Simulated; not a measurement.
Dy4+, configuration [Kr] 4d10 4f8 5s2 5p5 6p1 (not the ground configuration). All-electron calculation, Dirac Kohn-Sham, LDA (Slater exchange, Perdew-Wang correlation), spin-unpolarised, spherical densities, point nucleus; open shells fill j = l - 1/2 first. Program: a radial shooting solver on a logarithmic mesh with Libxc functionals.

Unscreened Slater integrals over Kohn-Sham orbitals (cm^-1). Large and small components are both included. Empty in this configuration: 6p3/2.

F0(6p1/2,6p1/2): 64983
F0(6p1/2,4f7/2): 85391
G4(6p1/2,4f7/2): 3635.4
F0(6p1/2,4f5/2): 85462
G2(6p1/2,4f5/2): 3879.5
F0(6p1/2,5p3/2): 79694
G2(6p1/2,5p3/2): 6716.9
F0(6p1/2,6p3/2): 63628
G2(6p1/2,6p3/2): 34635
F0(4f7/2,4f7/2): 267100
F2(4f7/2,4f7/2): 127770
F4(4f7/2,4f7/2): 80303
F6(4f7/2,4f7/2): 57809
F0(4f7/2,4f5/2): 268570
F2(4f7/2,4f5/2): 128480
F4(4f7/2,4f5/2): 80759
G2(4f7/2,4f5/2): 128160
G4(4f7/2,4f5/2): 80563
G6(4f7/2,4f5/2): 58000
F0(4f7/2,5p3/2): 166550
F2(4f7/2,5p3/2): 56859
G2(4f7/2,5p3/2): 27258
G4(4f7/2,5p3/2): 21710
F0(4f7/2,6p3/2): 82315
F2(4f7/2,6p3/2): 13378
G2(4f7/2,6p3/2): 3633.6
G4(4f7/2,6p3/2): 3375.3
F0(4f5/2,4f5/2): 270060
F2(4f5/2,4f5/2): 129220
F4(4f5/2,4f5/2): 81232
F0(4f5/2,5p3/2): 166880
F2(4f5/2,5p3/2): 56452
G2(4f5/2,5p3/2): 26683
G4(4f5/2,5p3/2): 21321
F0(4f5/2,6p3/2): 82382
F2(4f5/2,6p3/2): 13243
G2(4f5/2,6p3/2): 3590.5
G4(4f5/2,6p3/2): 3334.7
F0(5p3/2,5p3/2): 138330
F2(5p3/2,5p3/2): 75070
F0(5p3/2,6p3/2): 77014
F2(5p3/2,6p3/2): 23247
G0(5p3/2,6p3/2): 4658.4
G2(5p3/2,6p3/2): 6523.6
F0(6p3/2,6p3/2): 62397
F2(6p3/2,6p3/2): 34318

Cost: the run behind this took 0.15 s (wall time) on one thread of AMD EPYC 7R43. The host was shared with other jobs.
